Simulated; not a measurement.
All-electron atom: Lv in [Rn] 5f14 6d10 7s2 7p3.5 7d0.5 (fractional occupations, a model configuration). All-electron calculation, scalar-relativistic Kohn-Sham, LDA (Slater exchange, Perdew-Wang correlation), spin-polarised, spherical densities, finite nucleus; open shells are filled with parallel spins first (spin-orbit coupling, left out, can overturn this in heavy ions); Fermi nuclear charge, rms radius 6.12 fm (estimated from 0.836 A^(1/3) + 0.57 fm). Program: a radial shooting solver on a logarithmic mesh with Libxc functionals.

X-ray form factor f0, the Fourier transform of the density (f0(0) = 116):

| sin(theta)/lambda (1/angstrom) | f0 (electrons) |
|---|---|
| 0.05 | 114.006 |
| 0.1 | 109.899 |
| 0.15 | 104.665 |
| 0.2 | 99.160 |
| 0.25 | 93.787 |
| 0.3 | 88.689 |
| 0.4 | 79.487 |
| 0.5 | 71.641 |
| 0.6 | 65.001 |
| 0.8 | 54.482 |
| 1 | 46.591 |
| 1.25 | 39.325 |
| 1.5 | 34.021 |
| 2 | 26.271 |

Timing: the run behind this took 0.49 s of wall time on one thread (processor not recorded).
